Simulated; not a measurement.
Program: an electronic-structure code. Geometries: PBE0-D4/def2-TZVP. ΔE: electronic, gas phase. CCSD(T)/CBS is the MP2 limit (def2-TZVPP, def2-QZVPP) plus CCSD(T) − MP2 in def2-TZVPP, frozen cores. DFT in def2-TZVPP. B3LYP here is the variant with VWN-RPA as its local correlation; programs differ in this. Elements past krypton have def2 core potentials. For Sn outer-core shells are correlated without core-valence functions, which leaves a few kJ/mol of doubt a bond. Each species was taken in one conformer, which may not be the lowest.

Consider the redistribution: `CC[SiH2][SnH3]` + `F[SiH2]P` → `F[SiH2][SnH3]` + `CC[SiH2]P`.

Problem. Is it downhill or uphill in electronic energy at CCSD(T)/CBS, and by how much? (Estimate.)

Solution. The calculation gave: Uphill: ΔE = +10.5 kJ/mol.

Problem. What do these levels give: PBE-D4, r2SCAN-D4, PBE0-D4, B3LYP-D4, ωB97X-V, B2PLYP, r2SCAN, MP2/def2-TZVPP, SCS-MP2/def2-TZVPP, CCSD/def2-TZVPP, HF/def2-QZVPP, SCS-MP2/def2-QZVPP? (An estimate is asked.)

Solution. The program gave: PBE-D4 8.4, r2SCAN-D4 8.7, PBE0-D4 8.6, B3LYP-D4 7.8, ωB97X-V 7.9, B2PLYP 8.4, r2SCAN 8.6, MP2/def2-TZVPP 10.8, SCS-MP2/def2-TZVPP 9.7, CCSD/def2-TZVPP 9.5, HF/def2-QZVPP 6.2, SCS-MP2/def2-QZVPP 9.9 kJ/mol.

Largest T1 diagnostic among the species: 0.013.

In def2-TZVPP, CCSD(T) changes the Hartree–Fock value by +3.6 kJ/mol (the triples alone add +0.5 kJ/mol) and MP2 changes it by +4.4 kJ/mol.

Wall times of runs on species here (7 to 14 atoms): PBE-D4/def2-TZVPP single point (4 runs), 2.1 to 2.8 s each on 2 to 4 threads, plus one NVIDIA H100 GPU for one of the runs; PBE0-D4/def2-TZVP vibrational analysis (3 runs), 61 s to 2.8 min each on 2 to 4 threads. They ran on AMD EPYC 7R13 or Arm Neoverse V1 (where recorded). Some hosts and some GPUs were shared, so the times are rough. The program was a development build.
